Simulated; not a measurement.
Reactions of dimethyl carbonate.

Computed with an electronic-structure code on PBE0-D4/def2-TZVP structures; ΔE is electronic, products minus reactants. CCSD(T)/CBS adds triple-zeta CCSD(T) − MP2 to the extrapolated MP2 energy (def2 sets, frozen cores). This one scheme is used for every species. Functionals use def2-TZVPP. B3LYP here is the variant with VWN-RPA as its local correlation; programs differ in this. def2 core potentials past Kr. For Ge, I, Y outer-core shells are correlated without core-valence functions, which leaves a few kJ/mol of doubt a bond. Scalar relativity is left out up to krypton. Each species was taken in one conformer, which may not be the lowest.

```tsv
reaction	B3LYP-D4 (kcal/mol)	ωB97X-V (kcal/mol)	ωB97M-V (kcal/mol)	CCSD/CBS(def2) (kcal/mol)
`COC(=O)OC` + `COC=O` → `COC(=O)C(=O)OC` + CH₃OH	12.0	12.9	12.4	12.0
`COC(=O)OC` + `[CH3][Y]([OH])[F]` → `C[O][Y]([CH3])[F]` + `COC(=O)O`	1.8	2.5	2.5	2.7
`COC(=O)OC` + `CC` → `CCC(=O)OC` + CH₃OH	6.7	7.0	6.4	4.9
`COC(=O)OC` + `[SiH3][GeH2][SH]` → `C[S][GeH2][SiH3]` + `COC(=O)O`	-7.0	-6.6	-7.3	-7.5
`COC(=O)OC` + `CC(O)F` → `COC(C)F` + `COC(=O)O`	-0.5	-0.6	-0.6	-0.4
`COC(=O)OC` + `[SiH3]CI` → `CC([SiH3])I` + `COC(=O)O`	-9.4	-9.2	-10.1	-10.5
```

(1) Give the CCSD(T)/CBS values in the same order. (Best estimate.)

Largest T1 diagnostic: 0.016, for `COC(=O)C(=O)OC`.

Answers

(1) Computed: 11.3, 2.8, 4.9, -7.9, -0.4, -10.9 kcal/mol.

Wall-clock times of runs on species here: PBE0-D4/def2-TZVP vibrational analysis (13 runs), 20 s to 3.9 min each. They ran on 2 to 4 threads of various AMD EPYC and Intel Xeon processors (where recorded), plus one NVIDIA H100 GPU for 2 of the runs. Some shared hosts and GPUs; development build.
